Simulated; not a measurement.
The rutherfordium ion Rf9+, 95 electrons, occupied as [Rn] 5f9. Method: scalar-relativistic Kohn-Sham, LDA (Slater exchange, Perdew-Wang correlation), spin-polarised, spherical densities, finite nucleus; open shells are filled with parallel spins first (spin-orbit coupling, left out, can overturn this in heavy ions); Fermi nuclear charge, rms radius 5.95 fm (estimated from 0.836 A^(1/3) + 0.57 fm); computed with a radial shooting solver on a logarithmic mesh with Libxc functionals.

Normalised radial functions P(r) = r R(r), r in bohr:

r,5d down
0.001745,0.0002
0.002666,0.0007
0.004107,0.0022
0.006326,0.0065
0.009666,0.0189
0.01489,0.0529
0.02293,0.1359
0.03505,0.2987
0.05398,0.5239
0.08249,0.5802
0.1271,0.0771
0.1957,-0.7399
0.2991,-0.4909
0.4606,0.9536
0.7096,1.3687
1.084,0.5697
1.67,0.0738
2.552,0.0022
3.931,0.0000

5d down: eigenvalue -318.98 eV, 2 radial nodes at r = 0.132, 0.351 bohr, <r> = 0.675 bohr, 90 % of the charge inside 0.973 bohr.

The calculation behind this needed 0.4 s of wall time on one thread (processor not recorded).
